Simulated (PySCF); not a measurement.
One of the candidates below gave these computed data.

All candidates are C7H9N.

* UV, strongest line: among the 8 lowest singlet transitions: S6 at 7.30 eV (170 nm, f = 0.745) [TDDFT wB97X-D/def2-SVPD]
* Dipole: 2.84 D [wB97X-D/def2-SVPD]
* UV, first state: lowest singlet excitation: 5.15 eV (241 nm, f = 0.005) [TDDFT wB97X-D/def2-SVPD]
* Polarisability: 85.5 au [wB97X-D/def2-SVPD]
* Rotational structure: rotational constants A, B, C: 4.776, 1.499, 1.257 GHz [GFN2-xTB]
* Triplet: lowest triplet excitation (Tamm–Dancoff): 4.43 eV [TDA wB97X-D/def2-SVPD]

The electronic properties come from PySCF, for the isolated species, density fitting. Levels stand in brackets. One conformer (not necessarily the lowest) at the GFN2-xTB geometry, without solvent, vibrations or thermal averaging.

Question: Which candidate is it?
A. `NCc1ccccc1`
B. `NCC1=C[C@@H]2[C@@H]3[C@H]1[C@H]23`
C. `CCc1ccncc1`

Answer: C. It is `CCc1ccncc1`. Numbering: `[CH3:1][CH2:2][c:3]1[cH:4][cH:5][n:6][cH:7][cH:8]1`. Its formula, C7H9N, gives 4 degrees of unsaturation: 1 ring and 3 π bonds in the structure found (Kekulé form). The optimised geometry has point group Cs and is an asymmetric top.

The others, at the same levels:
- `NCc1ccccc1` fails: its computed lowest singlet excitation is 5.46 eV (227 nm, f = 0.002) (against 5.15 eV), static isotropic polarisability is 88.0 au (against 85.5 au) and dipole moment is 1.24 D (against 2.84 D).
- `NCC1=C[C@@H]2[C@@H]3[C@H]1[C@H]23` fails: its computed lowest singlet excitation is 5.62 eV (221 nm, f = 0.118) (against 5.15 eV), lowest triplet excitation (Tamm–Dancoff) is 3.71 eV (against 4.43 eV) and static isotropic polarisability is 80.5 au (against 85.5 au).

Each candidate is one conformer, not necessarily the lowest. The conformers computed, where there is a choice (atom-mapped SMILES and torsion angles):
- `[CH3:1][CH2:2][c:3]1[cH:4][cH:5][n:6][cH:7][cH:8]1`: C1–C2–C3–C4 89°
- `[NH2:1][CH2:2][c:3]1[cH:4][cH:5][cH:6][cH:7][cH:8]1`: N1–C2–C3–C4 -88°, H–N1–C2–C3 59°, H–N1–C2–C3 -59°

The conformers of `NCC1=C[C@@H]2[C@@H]3[C@H]1[C@H]23` aren't listed.

Run times: 3 timed runs behind this (TDDFT wB97X-D/def2-SVPD; inputs of 17 atoms) took 35 to 91 s of wall time each, on one thread (processor not recorded).
